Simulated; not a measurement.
Problem. These are the eigenvalues of the occupied orbitals of an atom or ion with whole-number occupations (hartree). Calculated with a radial shooting solver on a logarithmic mesh with Libxc functionals: non-relativistic Kohn-Sham, PBE, spin-unpolarised, spherical densities, point nucleus.

| orbital | eigenvalue |
|---|---|
| 1s | -5974.510 |
| 2s | -1087.146 |
| 2p | -1059.690 |
| 3s | -297.2226 |
| 3p | -283.0955 |
| 3d | -256.6742 |
| 4s | -86.29565 |
| 4p | -79.25658 |
| 4d | -66.00428 |
| 4f | -47.29133 |
| 5s | -22.55021 |
| 5p | -19.40025 |
| 5d | -13.63729 |
| 5f | -6.13304 |
| 6s | -4.50588 |
| 6p | -3.38682 |
| 6d | -1.55028 |
| 7p | -0.42274 |
| 6f | -0.01431 |

Which element is it, and in what charge state? The configuration may be excited.

Solution. Z = 116, livermorium, charge 0: Lv in [Rn] 5f14 6d10 7p4 6f2. The list shows which subshells hold electrons but not how many an open one holds; the 1s level, -5974.5 hartree, gives Z - s = 109.3 by -(Z - s)^2/2, which with screening narrows Z to a few neighbours, and the depths of the outer levels then fix element, charge and occupations together.

The run behind this took 0.26 s (wall time) on one thread (processor not recorded).
